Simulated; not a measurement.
Values are calculated unless marked as measured or tabulated.
Valence configurations of the berkelium ion Bk3+ (all share [Rn]). Level of theory: Dirac Kohn-Sham, LDA (Slater exchange, Perdew-Wang correlation), spin-unpolarised, spherical densities, finite nucleus; open shells fill j = l - 1/2 first; Fermi nuclear charge, rms radius 5.82 fm (estimated from 0.836 A^(1/3) + 0.57 fm) (a radial shooting solver on a logarithmic mesh with Libxc functionals). Energies are relative to 5f8; eigenvalues in eV.

valence      E (eV)  e(5f5/2)  e(5f7/2)  e(6d3/2)  e(7p1/2)  e(7s1/2)
5f8           0.000   -32.401   -30.829         -         -         -
5f7 7p1      14.524   -39.611   -37.938         -   -20.965         -
5f7 6d1       8.027   -36.568   -34.908   -25.598         -         -
5f7.5 7s0.5   4.047   -35.509   -33.888         -         -   -24.833
5f7.5 6d0.5   3.699   -34.460   -32.843   -24.828         -         -
5f6 6d1 7p1  26.046   -44.010         -   -29.310   -21.579         -
5f7 7s1       9.100   -38.712   -37.042         -         -   -25.853

NIST lists [Rn] 5f8 as the ground configuration; this level of theory agrees among the configurations tried. The energies are those of spherical spin-averaged densities, not of single terms.

Cost: 7 timed runs behind this took 0.18 to 0.2 s of wall time each (median 0.19 s), on one thread (processor not recorded).
